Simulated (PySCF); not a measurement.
**Eu(CH3)3 at several levels of theory**

Computed with PySCF 2.14.0 (density fitting, no spin-orbit coupling) at the geometry relaxed with TPSS:

```xyz
13
Eu(CH3)3 (singlet in the valence; each metal's 4f electrons, 6 of them, lie in its core potential, out of spins and levels)
Eu    0.0000    0.0000   -0.8856
C     2.2341    0.0023    0.0415
H     3.0345    0.2970   -0.6753
H     2.3071    0.7129    0.8945
H     2.5191   -0.9969    0.4382
C    -1.1190    1.9336    0.0415
H    -1.7744    2.4795   -0.6753
H    -1.7709    1.6416    0.8945
H    -0.3962    2.6800    0.4382
C    -1.1151   -1.9359    0.0415
H    -1.2601   -2.7764   -0.6753
H    -0.5362   -2.3544    0.8945
H    -2.1229   -1.6831    0.4382
```

```
    level                                              basis    state  HOMO (eV)  gap (eV)  charge on Eu1 (e)  population of f-type functions on Eu1 (polarisation alone where 4f lies in the core)  dipole about the centre of mass (D)  largest force component (eV/Å)
     TPSS  Eu lcecp-1-SVP with ECP52, C def2-SVP, H def2-SVP  singlet      -5.02      2.90               1.04                                                                                  0.03                                 4.54                            0.04
CAM-B3LYP                                           the same  singlet      -7.48      6.41               1.07                                                                                  0.04                                 4.93                            0.28
       HF                                           the same  singlet      -9.07      9.06               1.52                                                                                  0.04                                 5.79                            0.71
    TPSSh                                           the same  singlet      -5.50      3.61               1.11                                                                                  0.03                                 4.71                            0.14
```

In the lcecp rows the 4f levels are missing from HOMO and gap, and the state counts the valence alone.

Charges are Mulliken's, which hang on the basis. The relaxation used the grid (50, 194), these runs (75, 302) or, all-electron (x2c bases, spin-free X2C Hamiltonian), (99, 590).

Problem. What does M06-L with Eu lcecp-1-SVP with ECP52, C def2-SVP, H def2-SVP give here?

Solution. state singlet, HOMO (eV) -5.09, gap (eV) 3.60, charge on Eu1 (e) 1.27, population of f-type functions on Eu1 (polarisation alone where 4f lies in the core) 0.03, dipole about the centre of mass (D) 5.00, largest force component (eV/Å) 0.52. Time: 12 s on 2 threads of Intel(R) Xeon(R) 6975P-C (Granite Rapids), on a shared host, from an already converged density.

In the first row's basis the gap widens with exact exchange: 2.9 to 3.6 eV for TPSS, M06-L (none); 3.6 eV for TPSSh (a fixed share); 6.4 to 9.1 eV for CAM-B3LYP, Hartree–Fock (rising or full at long range).

No frequency check is given that shows the relaxed geometry to be a minimum. An lcecp potential fixes the number of 4f electrons, so in runs with it no electron can move into or out of that shell.
